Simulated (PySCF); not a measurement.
Species: mer-W(AsH3)3(CO)3, C3H9As3O3W (singlet state).
SMILES: `[O+]#[C-]->[W](<-[AsH3])(<-[AsH3])(<-[AsH3])(<-[C-]#[O+])<-[C-]#[O+]`

The closed-shell ground state was solved at several levels (PySCF, density fitting, gas phase). Geometry: PBE0-D3(BJ)/def2-SVP; no solvent, vibrations or thermal averaging. Atoms past krypton carry effective core potentials; spin–orbit coupling is left out.

| level | basis functions | total energy (Eh) | HOMO (eV) | LUMO (eV) | gap (eV) | dipole (D) |
| --- | --- | --- | --- | --- | --- | --- |
| wB97X-D/pcSseg-1 (def2-TZVP on W) | 310 | -7119.5860 | -7.13 | 0.48 | 7.61 | 4.16 |
| B3LYP/def2-SVPD | 350 | -7119.2670 | -5.50 | -1.48 | 4.02 | 4.00 |

Task: Estimate the row for PBE0/pcSseg-1 (def2-TZVP on W), a basis of 310 functions; the other rows only guide the guess.

Result: Total energy -7118.2763 Eh, HOMO -5.60 eV, LUMO -1.13 eV, gap 4.47 eV, dipole 4.00 D.

Task: Over all these levels, which gives the widest orbital gap and which the narrowest?

Result: wB97X-D/pcSseg-1 (def2-TZVP on W) (range-separated hybrid) has the widest, 7.61 eV, and B3LYP/def2-SVPD (global hybrid, 20 % exact exchange) the narrowest, 4.02 eV. Functional and basis both differ between the two, so the spread mixes both effects.

Task: How far do the dipole and the HOMO energy spread over the levels?

Result: The dipole runs from 4.00 to 4.16 D (mean 4.05 D) and the HOMO from -7.13 to -5.50 eV.

wB97X-D is run here without its empirical dispersion term; that term would change no orbital, density or response property at a fixed geometry.

Wall time of the runs with 19 atoms in the input: PBE0/pcSseg-1 W:def2-TZVP NMR shielding, 88 s; wB97X-D/pcSseg-1 W:def2-TZVP NMR shielding, 90 s; TDDFT B3LYP/def2-SVPD, 2.1 min. They ran on 2 threads of AMD EPYC 9R45. The times give a sense of scale, and aren't a controlled comparison. The hosts were shared, so the times are rough.
